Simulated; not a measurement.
Results of a calculation; reference values are marked as such.
Te I, 52 electrons, occupied as [Kr] 4d8 5s2 5p4 4f2 (not the ground configuration). Level of theory: Dirac Kohn-Sham, Wu-Cohen GGA, spin-unpolarised, spherical densities, finite nucleus; open shells fill j = l - 1/2 first; Fermi nuclear charge, rms radius 4.7423 fm (a radial shooting solver on a logarithmic mesh with Libxc functionals).

Normalised radial functions P(r) = r R(r) (large component), r in bohr:

```
   r/bohr * 4p3/2, o 4d5/2 (the largest magnitude, 1.28, reaches the edge; | marks zero, & curves that meet)
 0.001141                             &
 0.001349                             &
 0.001583                             &
 0.001873                             &
 0.002216                             &
 0.002621                             &
 0.003076                             &
 0.003638                             &
 0.004304                             &
 0.005091                             &
 0.006023                             o*
 0.007068                             o*
 0.008361                             o*
  0.00989                             o*
   0.0117                             o *
  0.01373                             o *
  0.01624                             o  *
  0.01921                             o  *
  0.02273                             o   *
  0.02688                             o    *
  0.03155                             |o     *
  0.03732                             |o      *
  0.04415                             | o      *
  0.05222                             | o       *
  0.06129                             |  o      *
   0.0725                             |    o    *
  0.08576                             |     o *
   0.1014                             |    *  o
     0.12                             |*        o
   0.1408                         *   |          o
   0.1666                    *        |            o
   0.1971                *            |            o
   0.2331              *              |           o
   0.2736               *             |        o
   0.3236                    *        |   o
   0.3828                           o*|
   0.4528                    o        |        *
   0.5357             o               |                  *
   0.6286        o                    |                        *
   0.7436     o                       |                          *
   0.8797     o                       |                        *
    1.041        o                    |                   *
    1.221            o                |             *
    1.445                 o           |       *
    1.709                     o       |   *
    2.021                         o   | *
    2.391                           o |*
    2.806                            o*
    3.319                             &
    3.927                             &
    4.645                             &
    5.451                             &
    6.448                             &
    7.628                             &
    9.023                             &
    10.67                             &
    12.53                             &
    14.82                             &
    17.53                             &
    20.73                             &
    24.33                             &
    28.78                             &
    34.05                             &
```

4p3/2: eigenvalue -137.86 eV, 2 radial nodes at r = 0.125, 0.388 bohr, <r> = 0.817 bohr, 90 % of the charge inside 1.19 bohr. 4d5/2: eigenvalue -65.991 eV, 1 radial node at r = 0.365 bohr, <r> = 0.935 bohr, 90 % of the charge inside 1.42 bohr.

Cost: the run behind this took 0.24 s (wall time) on one thread (processor not recorded).
